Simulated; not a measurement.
Values are calculated unless marked as measured or tabulated.
Neutral moscovium, configuration [Rn] 5f14 6d10 7s2 7p3 (a chosen configuration; the ground configuration is not known). Code: a radial shooting solver on a logarithmic mesh with Libxc functionals. Model: Dirac Kohn-Sham, BLYP, spin-unpolarised, spherical densities, finite nucleus; open shells are shared between the two j in proportion to 2j + 1; Fermi nuclear charge, rms radius 6.1 fm (estimated from 0.836 A^(1/3) + 0.57 fm).

Unscreened Slater integrals over Kohn-Sham orbitals (cm^-1). Large and small components are both included.

| integral | value |
|---|---|
| F0(7p3/2,7p3/2) | 54525 |
| F2(7p3/2,7p3/2) | 28761 |
| F0(7p3/2,7p1/2) | 63016 |
| G2(7p3/2,7p1/2) | 26321 |
| F0(7p3/2,7s1/2) | 65984 |
| G1(7p3/2,7s1/2) | 24961 |
| F0(7p3/2,6d5/2) | 68699 |
| F2(7p3/2,6d5/2) | 20541 |
| G1(7p3/2,6d5/2) | 8053.6 |
| G3(7p3/2,6d5/2) | 6521.6 |
| F0(7p1/2,7p1/2) | 79006 |
| F0(7p1/2,7s1/2) | 85956 |
| G1(7p1/2,7s1/2) | 56940 |
| F0(7p1/2,6d5/2) | 93543 |
| G3(7p1/2,6d5/2) | 21208 |
| F0(7s1/2,7s1/2) | 95515 |
| F0(7s1/2,6d5/2) | 107330 |
| G2(7s1/2,6d5/2) | 38149 |
| F0(6d5/2,6d5/2) | 130140 |
| F2(6d5/2,6d5/2) | 69500 |
| F4(6d5/2,6d5/2) | 46839 |

Time and hardware: the run behind this took 0.29 s of wall time on one thread (processor not recorded).
